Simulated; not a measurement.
**1,2-elimination**

Start structure (CH$_{5}$GaS$_{2}$, singlet), relaxed at PBE0-D4/def2-TZVP:

```xyz
9
angstrom
Ga -0.0373 0.0009 -0.2237
S -1.5677 1.3682 -1.0367
S 1.0588 -1.3215 -1.6088
H 0.4299 -0.8966 -2.7159
C 0.3334 -0.0338 1.6949
H -1.4095 0.9876 -2.3140
H 0.6037 0.9655 2.0413
H -0.5589 -0.3489 2.2394
H 1.1477 -0.7214 1.9235
```

The step: CH₅GaS₂ ([CH3][Ga]([SH])[SH]) → CH₃GaS ([CH3][Ga][S]) + H₂S; bonds formed: S2–H4; bonds broken: Ga1–S2, S3–H4. Computed with an electronic-structure code (basis: def2-TZVPP and def2-QZVPP); correlated methods freeze the cores. Filled d shells of the heavier atoms are correlated. The def2 sets are not built for correlating such inner shells, so the correlated values are less sure here. Extrapolation: Hartree–Fock as exp(−7.88 √X), correlation as X^−2.97. Energies below are by CCSD(T) at an estimated basis limit (MP2 extrapolated from triple and quadruple zeta, plus CCSD(T) − MP2 in triple zeta).

(1) What are the electronic barrier and the energy of the step, from the start structure to the end structure? (Judge from chemistry; the value comes from the calculation.)

No T1 diagnostic of these runs exceeds 0.016.

Results:

(1) By the calculation: Barrier 1.618 eV; step energy 1.358 eV (uphill); reverse barrier, their difference, 0.259 eV. Barrier and step energy count from the start structure, the reverse barrier from the end structure.

The saddle point: One imaginary mode of 545i cm⁻¹.
```tsv
pair	start (Å)	saddle (Å)	end (Å)
S2–H4	3.46	1.51	1.35
Ga1–S2	2.21	2.54	2.87
S3–H4	1.34	1.91	2.91
```

Zero-point energy (harmonic, PBE0-D4): ZPE is 1.491 eV at the start and 1.422 eV at the saddle, so the barrier goes from 1.618 to 1.549 eV.

Labels in which every atom is bracketed show which atoms are joined, not bond orders.

For scale, one of the runs: CCSD(T)/def2-TZVPP, 233 basis functions, launched by `dft run in.yaml --threads 4 --pin off --events-out ev --progress --plain --max-ram 9574MiB`. Time: 2.7 min of wall clock on 4 CPU threads of an Intel Xeon; the host was shared. Peak host memory: 3.8 GiB.
